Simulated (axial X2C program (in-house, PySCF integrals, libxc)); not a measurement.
**Photoelectron levels of AlLr by EOM-IP-CCSD**

Calculated with an axial X2C code built on PySCF integrals: two-component X2C with atomic mean-field Coulomb and Gaunt terms, Gaussian nuclei, basis Lr dyall-cv3z, Al dyall-v3z with contracted cores.

R = 2.938 Å (1.045 times 2.811 Å, the PBE0 minimum at charge 0 for the lowest determinant).

Vertical ionisation energies of AlLr to the states of AlLr⁺:

| Ω of AlLr⁺ | vertical IE (eV) | above lowest (cm⁻¹) | ionised spinor | one-hole weight |
| --- | --- | --- | --- | --- |
| 1/2 | 5.725 | 0 | 29% Al pπ, 19% Lr pπ, 16% Al pσ | 0.95 |
| 1/2 | 7.381 | 13357 | 53% Lr sσ, 18% Al pσ, 11% Lr pσ | 0.71 |

This point took 43 s on 1 thread of Arm Neoverse N1 (shared host).

Reference electrons by ω block (each with its −ω partner): 1/2: 33, 3/2: 16, 5/2: 7, 7/2: 2. 20 electrons of AlLr correlated (inner shells frozen), 82 natural virtual spinors (a truncated set); levels can be off by some tenths of an eV. Roots sought by Ω: (1/2: 4, 3/2: 3, 5/2: 1); rows need 60 % one-particle weight and stop where some Ω has no more roots. Missing are any skipped roots, higher Ω and states of a further excitation; these come out far too high here and may in truth be low or lowest. T1 of the reference 0.013 (Lee–Taylor). Number of frozen shells: Lr 6 s, 5 p, 3 d, 1 f; Al 2 s, 1 p. The closed-shell reference lies 0.24 eV above the lowest PBE0 determinant.
